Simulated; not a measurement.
Values are calculated unless marked as measured or tabulated.
Species: Am34+. Configuration: [Kr] 4d10 4f14 5s1. Code: a radial shooting solver on a logarithmic mesh with Libxc functionals. Model: Dirac Kohn-Sham, LB94 model potential, spin-unpolarised, spherical densities, finite nucleus; Fermi nuclear charge, rms radius 5.9048 fm.

Radial electron density D(r) = 4 pi r^2 rho(r):

```
   r/bohr * D(r) (the largest magnitude, 183, reaches the edge; | marks zero)
 0.001005 |       *
 0.001308 |          *
  0.00169 |              *
 0.002183 |                   *
  0.00282 |                         *
 0.003642 |                               *
 0.004705 |                                     *
 0.006127 |                                          *
 0.007914 |                                            *
  0.01022 |                                           *
  0.01321 |                                        *
  0.01706 |                                      *
  0.02204 |                                         *
  0.02846 |                                                *
  0.03706 |                                                      *
  0.04788 |                                                    *
  0.06185 |                                             *
  0.07989 |                                             *
   0.1032 |                                                    *
   0.1333 |                                                 *
   0.1736 |                                    *
   0.2242 |                                 *
   0.2896 |                                     *
   0.3741 |                           *
   0.4833 |           *
   0.6243 |  *
   0.8129 *
     1.05 *
    1.356 *
```

D(r) has 4 maxima, at r = 0.00830, 0.0402, 0.114, 0.281 bohr, and minima at 0.0173, 0.0714, 0.205 bohr, inside which lie 2.10, 10.90, 30.74 electrons.

Time and hardware: the run behind this took 0.1 s on one thread (processor not recorded).
